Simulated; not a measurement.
Stretching the Ga1–H2 bond in GaH5O (SMILES O.[GaH3]) (multiplicity 1 held, fragments rigid). Energies count from the point at 1.574 Å.
Geometry at that point (charge 0, multiplicity 1):
```xyz
7

Ga    -0.45035     0.23177    -0.07146
H     -0.65438     0.70893     1.41487
H      0.14123     1.26274    -1.11585
H     -1.22397    -1.02508    -0.61948
O      1.46732    -0.83528     0.30113
H      2.14120    -0.23298     0.63996
H      1.81826    -1.21609    -0.51342
```

Signs of static correlation in cc-pVDZ, with CASSCF(2,2), from runs.

```tsv
R (Å)	T1 of restricted CCSD	⟨S²⟩ of UHF	largest double amplitude of restricted CCSD	weight of the CASSCF reference in MRCISD	CASSCF natural occupations
1.259	0.009	0.000	0.032	0.916	1.99 0.01
1.417	0.009	0.000	0.033	0.916	1.98 0.02
1.574	0.009	0.000	0.036	0.916	1.98 0.02
1.732	0.009	0.000	0.033	0.916	1.97 0.03
1.889	0.010	0.000	0.049	0.917	1.96 0.04
2.125	0.011	0.000	0.108	0.917	1.93 0.07
2.361	0.015	0.096	___	0.917	1.90 0.10
2.755	0.024	0.632	0.231	0.918	1.81 0.19
3.149	0.040	0.853	0.374	0.918	1.66 0.34
3.621	0.065	0.953	___	0.918	1.45 0.55
4.251	0.095	0.992	0.801	0.918	1.23 0.77
5.038	0.115	1.001	1.002	0.918	1.09 0.91
```

Problem. Complete the blanks.

Solution. 
- 2.361, largest double amplitude of restricted CCSD: 0.141
- 3.621, largest double amplitude of restricted CCSD: 0.557

Doubts at one or more of the structures used: a restricted determinant that unrestricted orbitals would lower (R-CCSD(T)/cc-pVDZ); other coupled-cluster roots lie near (R-CCSD(T)/cc-pVDZ); T1 above 0.05 (R-CCSD(T)/cc-pVDZ, U-CCSD(T)/cc-pVDZ); a spin-contaminated determinant (U-CCSD(T)/cc-pVDZ).
